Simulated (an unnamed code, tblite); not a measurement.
Series CpMo(NO)2X: vertical IE (eV) at several levels, gas phase, relaxed structures; the unnamed code, xTB through tblite. Core potentials for Mo in the def2 sets, no spin–orbit coupling. Raw xTB energies of ions are shifted by several eV. Singlets are spin-restricted. The structures are stationary points that may keep the symmetry of their start. Remarks come from the PBE and PBE0 runs and from stability tests at other levels; not every state was tested.

```
                   species               state          geometry  GFN2-xTB  PBE-D4/def2-TZVP  r2SCAN-D4/def2-TZVP  PBE0-D4/def2-TZVP                                           remarks
  MoCp(NO)2F (C5H5FMoN2O2)  singlet to doublet   PBE-D4/def2-SVP     13.06              7.90                 7.98               8.14                     restricted SCF unstable in HF
   MoCp(NO)2H (C5H6MoN2O2)  singlet to doublet  PBE0-D4/def2-SVP     12.93              7.90                 7.95               8.05  spin-contaminated (⟨S²⟩ up to 0.85) (+1 doublet)
MoCp(NO)2(CN) (C6H5MoN3O2)  singlet to doublet   PBE-D4/def2-SVP     13.25              8.42                 8.49               8.62                     restricted SCF unstable in HF
```

Over the 3 species that have every level, the mean is 13.08 at GFN2-xTB, 8.07 at PBE-D4/def2-TZVP, 8.14 at r2SCAN-D4/def2-TZVP, 8.27 at PBE0-D4/def2-TZVP.

The unnamed code was a development build.
